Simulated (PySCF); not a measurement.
dichloro(disilanyl)silane (Cl₂H₆Si₃), SMILES [SiH3][SiH2][SiH](Cl)Cl. Heavy atoms are numbered as in [SiH3:1][SiH2:2][SiH:3]([Cl:4])[Cl:5]. Hydrogens are named by the atom that carries them.

Geometry optimised at B3LYP-D3(BJ)/def2-SVP. The values are those of a single conformer.

These are M06-2X/def2-TZVP in PySCF values and carry that method's errors.

ESP charges are fitted to the potential on shells at 1.4 to 2.0 van der Waals radii. Atomic charges (e), one atom of each kind:

| atom | IAO | meta-Löwdin | ESP fit |
|---|---|---|---|
| Si1 (SiH3) | 0.34 | 0.25 | 0.01 |
| Si2 (SiH2) | 0.16 | 0.12 | 0.13 |
| Si3 (SiH) | 0.73 | 0.65 | 0.03 |
| Cl4 | -0.33 | -0.30 | -0.10 |
| H on Si1 | -0.10 | -0.07 | 0.00 |
| H on Si2 | -0.09 | -0.06 | -0.02 |
| H on Si3 | -0.11 | -0.08 | 0.06 |

Computed Mayer and Wiberg (Löwdin basis) orders of the bonds:
```json
[
 {"bond": "Si1–Si2", "Mayer": "0.94", "Wiberg": "1.15"},
 {"bond": "Si2–Si3", "Mayer": "0.92", "Wiberg": "1.11"},
 {"bond": "Si3–Cl4", "Mayer": "1.15", "Wiberg": "1.80"},
 {"bond": "Si3–Cl5", "Mayer": "1.15", "Wiberg": "1.80"}
]
```
